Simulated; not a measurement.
Species: W III. Configuration: [Xe] 4f14 5d4 (the NIST ground configuration). Method: non-relativistic Kohn-Sham, AM05, spin-polarised, spherical densities, point nucleus; open shells are filled with parallel spins first (spin-orbit coupling, left out, can overturn this in heavy ions); relativity is left out, which matters for an element this heavy; computed with a radial shooting solver on a logarithmic mesh with Libxc functionals.

Unscreened Slater integrals over Kohn-Sham orbitals (eV). They are taken over the spin-up orbitals. Empty in this configuration: 6s.

| integral | value |
|---|---|
| F0(5d,5d) | 13.510 |
| F2(5d,5d) | 6.9958 |
| F4(5d,5d) | 4.6030 |
| F0(5d,5p) | 15.502 |
| F2(5d,5p) | 7.6175 |
| G1(5d,5p) | 9.1978 |
| G3(5d,5p) | 5.6564 |
| F0(5d,4f) | 17.553 |
| F2(5d,4f) | 3.8594 |
| F4(5d,4f) | 1.7746 |
| G1(5d,4f) | 1.3901 |
| G3(5d,4f) | 1.2330 |
| G5(5d,4f) | 0.96572 |
| F0(5d,5s) | 15.962 |
| G2(5d,5s) | 6.4324 |
| F0(5d,6s) | 9.6584 |
| G2(5d,6s) | 2.2178 |
| F0(5p,5p) | 18.877 |
| F2(5p,5p) | 10.177 |
| F0(5p,4f) | 23.340 |
| F2(5p,4f) | 7.0077 |
| G2(5p,4f) | 2.8274 |
| G4(5p,4f) | 2.3288 |
| F0(5p,5s) | 19.785 |
| G1(5p,5s) | 13.626 |
| F0(5p,6s) | 10.199 |
| G1(5p,6s) | 0.77659 |
| F0(4f,4f) | 42.474 |
| F2(4f,4f) | 20.620 |
| F4(4f,4f) | 13.027 |
| F6(4f,4f) | 9.3982 |
| F0(4f,5s) | 25.333 |
| G3(4f,5s) | 3.1891 |
| F0(4f,6s) | 10.870 |
| G3(4f,6s) | 0.32300 |
| F0(5s,5s) | 20.863 |
| F0(5s,6s) | 10.318 |
| G0(5s,6s) | 0.48840 |
| F0(6s,6s) | 8.2509 |

Derived for the open shells (J is the average intra-shell exchange parameter used in DFT+U). 5d: Racah B = F2/49 - 5 F4/441 = 0.09058 eV, C = 35 F4/441 = 0.3653 eV, C/B = 4.03, F4/F2 = 0.658, J = (F2 + F4)/14 = 0.8285 eV.

Timing: the run behind this needed 0.26 s (wall time) on one thread (processor not recorded).
